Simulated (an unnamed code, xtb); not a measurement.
One start, two levels: [TiH(OH)4]−, start shape: trigonal bipyramidal, trans O/O.

```xyz
10

Ti     0.2688    -0.1637     0.0351
O      1.0065     1.4000     1.6810
H      1.1796     1.0217     2.5573
O     -0.4689    -1.7275    -1.6109
H     -0.6419    -1.3492    -2.4872
O      0.1428     1.5924    -1.5769
H      0.3929     2.4699    -1.2476
O     -1.6314    -0.6856     1.3825
H     -2.2293    -1.3511     1.0078
H      1.9811    -1.2069     0.2587
```
Charge -1, spin multiplicity 1.

With GFN2-xTB in xtb 6.7.1 the first stationary point (minimum) lies 81.6 kcal/mol below the start; the intended bonds are there, in a shape that is square pyramidal, H at the apex, trans O/O, O/O; point group C4.

Question: What does B3LYP (VWN5)-D3(BJ)/def2-TZVPD, restricted in the unnamed code give from the same start?

Answer: The same connectivity: the first stationary point (minimum) lies 125.9 kcal/mol below the start; the intended bonds are there, in a shape that is distorted trigonal bipyramidal, trans O/O; point group C2.
Bonds (Å): Ti1–O2 1.913, Ti1–O4 1.913, Ti1–O6 1.889, Ti1–O8 1.889, Ti1–H10 1.777, O2–H3 0.959, O4–H5 0.959, O6–H7 0.964, O8–H9 0.964; angles (°): O2–Ti1–O4 161.9, O2–Ti1–O6 92.7, O2–Ti1–O8 96.7, O2–Ti1–H10 80.9, O4–Ti1–O6 96.7, O4–Ti1–O8 92.7, O4–Ti1–H10 80.9, O6–Ti1–O8 117.8, O6–Ti1–H10 121.1, O8–Ti1–H10 121.1, Ti1–O2–H3 116.5, Ti1–O4–H5 116.5, Ti1–O6–H7 107.9, Ti1–O8–H9 107.9. B3LYP (VWN5)-D3(BJ): Another start of this set ends 0.16 kcal/mol lower at this level (distorted trigonal bipyramidal, trans O/O; that end against this one: another conformation or arrangement; Cs). Bonds are judged by distance (1.2 times the sum of covalent radii, 1.32 for bridging hydrogen, 1.5 where pieces are held stiffly; atoms across a flat four-ring of two O, N, S or halogen bridges, and doubly bridged s-block atoms, are not joined).
